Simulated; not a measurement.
Trial structure: [tetrachloroaluminate]− (intended: SMILES [Cl][Al-]([Cl])([Cl])[Cl]), all coordinates scaled by 0.88.

```xyz
5

Cl    -1.4469    -0.3783    -1.1144
Al    -0.0028    -0.0031    -0.0042
Cl    -0.0480     1.7905     0.4917
Cl     1.5920    -0.3504    -0.8997
Cl    -0.0943    -1.0587     1.5265
```
Charge -1, spin multiplicity 1.

The numbers are results of PBE0/def2-TZVPD, restricted, not measurements.

After 5 energy evaluations the energy has fallen by 93.9 kcal/mol and the intended bonds are there. The end point (Td): minimum.

Final geometry:
Bonds (Å): Cl1–Al2 2.157, Al2–Cl3 2.157, Al2–Cl4 2.157, Al2–Cl5 2.157; angles (°): Cl1–Al2–Cl3 109.5, Cl1–Al2–Cl4 109.5, Cl1–Al2–Cl5 109.5, Cl3–Al2–Cl4 109.5, Cl3–Al2–Cl5 109.5, Cl4–Al2–Cl5 109.5.

Bonds are judged by distance (1.2 times the sum of covalent radii, 1.32 for bridging hydrogen, 1.5 where pieces are held stiffly; atoms across a flat four-ring of two O, N, S or halogen bridges, and doubly bridged s-block atoms, are not joined).
